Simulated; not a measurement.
Reactions of CH6AlFO2Si (`C[Si](O)(F)[AlH][OH]`).

Isolated molecules relaxed with PBE0-D4/def2-TZVP; ΔE leaves out vibrations. CCSD(T)/CBS is the MP2 limit (def2-TZVPP, def2-QZVPP) plus CCSD(T) − MP2 in def2-TZVPP, frozen cores. This one scheme is used for every species, atoms too. No spin–orbit coupling; open shells (•) take unrestricted orbitals. Spin–orbit coupling would lower the free atoms: a little for Al, C, F, O, Si. Elements past krypton have def2 core potentials. For Te outer-core shells are correlated without core-valence functions, so the limit isn't a true one: a few kJ/mol of doubt a bond, and 10 to 20 or more in all where bonds break to atoms. Each species was taken in one conformer, which may not be the lowest.

Order these by ΔE at CCSD(T)/CBS, lowest first. (Estimate.)
A. `C[Si](O)(F)[AlH][OH]` + H₂Te → `C[Si](O)(F)[TeH]` + `[OH][AlH2]`
B. `C[Si](O)(F)[AlH][OH]` + CH₃OH → `CO[Si](C)(O)F` + `[OH][AlH2]`
C. `C[Si](O)(F)[AlH][OH]` → Al• + C• + F• + 6 H• + 2 O• + Si•
D. `C[Si](O)(F)[AlH][OH]` + `C=S` → `[OH][AlH][CH]=S` + `C[SiH](O)F`

B (-139.2 kJ/mol), A (-80.0 kJ/mol), D (-28.7 kJ/mol), C (+4544.8 kJ/mol).

Largest T1 diagnostic: 0.018, for Al•.

Wall times of runs on species here: PBE0-D4/def2-TZVP vibrational analysis (6 runs), 1.5 s to 1.8 min each. They ran on 2 threads of Arm Neoverse V1 (where recorded). Some shared hosts; development build.
